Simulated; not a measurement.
Reactions of `F[SiH2][SnH3]`.

Program: an electronic-structure code. Geometries: PBE0-D4/def2-TZVP. ΔE: electronic, gas phase. CCSD(T)/CBS adds triple-zeta CCSD(T) − MP2 to the extrapolated MP2 energy (def2 sets, frozen cores). This one scheme is used for every species. No spin–orbit coupling; open shells (•) take unrestricted orbitals. Elements past krypton have def2 core potentials. For Sn outer-core shells are correlated without core-valence functions, which leaves a few kJ/mol of doubt a bond. Each species was taken in one conformer, which may not be the lowest.

Problem. Order these by ΔE at CCSD(T)/CBS, lowest first. (Best estimate.)
A. `F[SiH2][SnH3]` → `F[SiH2]`• + `[SnH3]`•
B. `F[SiH2][SnH3]` + `O[SiH](O)F` → `O[SiH](F)O[SiH2]F` + `[SnH4]`
C. `F[SiH2][SnH3]` + `C[SiH3]` → `C[SiH2][SnH3]` + `F[SiH3]`
D. `F[SiH2][SnH3]` → `F[SiH]` + `[SnH4]`
E. `F[SiH2][SnH3]` + `F[SiH3]` → `F[SiH2][SiH2]F` + `[SnH4]`
F. `F[SiH2][SnH3]` + NH₃ → `N[SiH2][SnH3]` + H–F
G. `F[SiH2][SnH3]` + `C=N` → `C=N[SiH2]F` + `[SnH4]`
H. `F[SiH2][SnH3]` + `N=CS` → `N=C[S][SnH3]` + `F[SiH3]`

Solution. B (-110.5 kJ/mol), H (-42.8 kJ/mol), G (-33.9 kJ/mol), C (-11.1 kJ/mol), E (+38.7 kJ/mol), F (+78.2 kJ/mol), D (+221.5 kJ/mol), A (+299.6 kJ/mol).

Largest T1 diagnostic: 0.015, for `F[SiH]`.

Wall times of runs on species here (2 to 11 atoms): PBE0-D4/def2-TZVP relaxation (18 runs), 0.76 to 74 s each; PBE0-D4/def2-TZVP vibrational analysis (15 runs), 1.2 s to 3.2 min each. They ran on 2 to 4 threads of various AMD EPYC and Arm Neoverse processors (where recorded). Some hosts were shared with other jobs. The program was a development build.
